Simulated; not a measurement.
Species: the rubidium ion Rb+. Configuration: [Kr] (the NIST ground configuration).

Calculated with a radial shooting solver on a logarithmic mesh with Libxc functionals: scalar-relativistic Kohn-Sham, LB94 model potential, spin-unpolarised, spherical densities, finite nucleus; Fermi nuclear charge, rms radius 4.2036 fm.

Energy parts (hartree):
| part | energy |
|---|---|
| kinetic | 3065.98151 |
| electron-nucleus | -7194.11669 |
| Hartree | 1247.96940 |
(The LB94 potential has no energy functional, so no total or exchange-correlation energy is given.)

Orbitals (lengths in bohr, moments of r in powers of bohr; <r^-3> diverges for s and p1/2; r(max) is where P^2 peaks):
\begin{tabular}{lrrrrrr}
orbital & occ. & eigenvalue (hartree) & r(max) & <r^-3> & <r^2> & <1/r> \\ \hline
1s & 2 & -556.5261 & 0.02628 & - & 0.002178 & 37.92 \\
2s & 2 & -75.13181 & 0.1494 & - & 0.03705 & 8.444 \\
2p & 6 & -66.79742 & 0.1194 & 1663 & 0.02918 & 8.270 \\
3s & 2 & -11.60192 & 0.4518 & - & 0.3002 & 2.794 \\
3p & 6 & -8.92450 & 0.4472 & 249.3 & 0.3143 & 2.649 \\
3d & 10 & -4.48273 & 0.3917 & 31.52 & 0.3327 & 2.404 \\
4s & 2 & -1.61158 & 1.240 & - & 2.367 & 0.9394 \\
4p & 6 & -1.01555 & 1.413 & 25.80 & 3.375 & 0.7821 \\
5s & 0 & -0.41231 & 3.479 & - & 16.75 & 0.3363 \\
4d & 0 & -0.33876 & 2.467 & 0.8599 & 11.42 & 0.4160 \\
5p & 0 & -0.29402 & 4.273 & 3.855 & 25.40 & 0.2772 \\
4f & 0 & -0.12316 & 7.232 & 0.004849 & 78.53 & 0.1394 \\
\end{tabular}

The highest occupied level is 4p at -27.635 eV. Summed over all electrons, <r^2> = 31.05 bohr^2, which gives a Langevin (diamagnetic) susceptibility term of -24.6 x 10^-6 cm^3/mol.

Timing: the run behind this took 3.1 s (wall time) on one thread (processor not recorded).
